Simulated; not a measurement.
## Nudged elastic band run: Si16F, charge -1

Input:

```yaml
crystal:
  lattice:
    - [0.0, 5.43, 5.43]
    - [5.43, 0.0, 5.43]
    - [5.43, 5.43, 0.0]
  atoms:
    - { symbol: Si, position: [-0.00132851, 0.00125868, 0.0010552] }
    - { symbol: Si, position: [0.12102688, 0.12587845, 0.12704679] }
    - { symbol: Si, position: [-0.0011416, 0.00050986, 0.50014155] }
    - { symbol: Si, position: [0.12450428, 0.12565952, 0.62515366] }
    - { symbol: Si, position: [-0.00135684, 0.49882667, 0.00117406] }
    - { symbol: Si, position: [0.12566946, 0.62576631, 0.12271406] }
    - { symbol: Si, position: [0.00097928, 0.5006147, 0.49812164] }
    - { symbol: Si, position: [0.12465928, 0.62475528, 0.6253119] }
    - { symbol: Si, position: [0.49950292, -0.00029118, 0.00090165] }
    - { symbol: Si, position: [0.62566112, 0.12585631, 0.1270234] }
    - { symbol: Si, position: [0.50027759, 0.00026004, 0.50020006] }
    - { symbol: Si, position: [0.62561457, 0.12581019, 0.62259532] }
    - { symbol: Si, position: [0.50114572, 0.49888642, 0.00092188] }
    - { symbol: Si, position: [0.62567124, 0.62125899, 0.12703395] }
    - { symbol: Si, position: [0.50039565, 0.49907394, 0.50017211] }
    - { symbol: Si, position: [0.62608347, 0.62442819, 0.62497801] }
    - { symbol: F, position: [0.24806508, 0.74883223, 0.75359367] }
total_charge: -1
basis:
  ecutwfc: 420.0
kpoints:
  mp_grid: { grid: [2, 2, 2] }
hamiltonian:
  xc: lda
scf:
  occupations: { method: gaussian, width: 0.05 }
  lower_state_search: "off"
neb:
  images: 3
  f_tol: 0.05
  initial_path: linear
  max_iterations: 72
  optimiser: lbfgs
  spring: 2.0
  final_atoms:
    - { symbol: Si, position: [-0.00086448, 0.00467297, -0.00275475] }
    - { symbol: Si, position: [0.12324395, 0.12697766, 0.12361545] }
    - { symbol: Si, position: [-0.00090081, 0.00085593, 0.49962386] }
    - { symbol: Si, position: [0.12455072, 0.12664885, 0.62423051] }
    - { symbol: Si, position: [-0.000809, 0.49987247, -0.00269027] }
    - { symbol: Si, position: [0.12534203, 0.62606855, 0.12344724] }
    - { symbol: Si, position: [-0.00074356, 0.49994235, 0.5017343] }
    - { symbol: Si, position: [0.12511377, 0.62508981, 0.62410441] }
    - { symbol: Si, position: [0.49857202, -0.00108532, 0.00403608] }
    - { symbol: Si, position: [0.62637187, 0.12700891, 0.12348344] }
    - { symbol: Si, position: [0.5003447, 0.0006874, 0.49944836] }
    - { symbol: Si, position: [0.62416019, 0.12299714, 0.62832117] }
    - { symbol: Si, position: [0.50385136, 0.49986075, -0.0027028] }
    - { symbol: Si, position: [0.62623683, 0.62363948, 0.12406373] }
    - { symbol: Si, position: [0.50106451, 0.49775922, 0.50020268] }
    - { symbol: Si, position: [0.62590171, 0.62495934, 0.62413516] }
    - { symbol: F, position: [0.37638183, 0.87873644, 0.36919141] }
  order_check: true
```

Command:

```bash
$ dft run input.yaml --threads 1 --pin off --max-ram 3072MiB --backend cpu --events-out ev --progress --plain --runs-dir out
```

Output, in part (warnings, iteration lines):

```
NEB end point (image 0): max|allowed force component| = 1.999e-2 eV/Å (the criterion of neb.relax_end_points is 1.000e-2)
NEB end point (image 4): max|allowed force component| = 2.969e-2 eV/Å (the criterion of neb.relax_end_points is 1.000e-2)
NEB iter   1: max|band force component| = 4.648e-1 eV/Å  barrier→ = 0.8309 eV  barrier← = 0.8300 eV  CI = image 2  Δτ_max = 0.0109 Å  (40 SCF iters)
NEB iter   2: max|band force component| = 3.377e-1 eV/Å  barrier→ = 0.7726 eV  barrier← = 0.7718 eV  CI = image 2  Δτ_max = 0.0284 Å  (18 SCF iters)
NEB iter   3: max|band force component| = 6.611e-2 eV/Å  barrier→ = 0.7086 eV  barrier← = 0.7077 eV  CI = image 2  Δτ_max = 0.0041 Å  (21 SCF iters)
NEB iter   4: max|band force component| = 3.813e-2 eV/Å  barrier→ = 0.7084 eV  barrier← = 0.7075 eV  CI = image 2  CI's point: of a kind that is not told: the force calls were inconclusive, a negative curvature could not be distinguished from the path's own, the only one lies far off the path, or fixed occupations may fill a level only in part  Δτ_max = 0.0000 Å  (241 SCF iters)
```

The forces met the threshold. By the program's own check the climbing image is of a kind that is not told: the force calls were inconclusive, a negative curvature could not be distinguished from the path's own, the only one lies far off the path, or fixed occupations may fill a level only in part (lowest curvatures found: -3.25 and 0.90 eV/Å²). Limits of this set-up: coarse k mesh, charged cell in a uniform background, uncorrected.

Final band:

```csv
image,path coordinate (Å),energy (eV)
0,0.00,0.00
1,0.59,0.31
2,1.17,0.71
3,1.77,0.30
4,2.35,0.00
```

Time of the run: 4.8 min on 1 thread of Arm Neoverse V1 (shared host), peak memory 0.73 GiB.
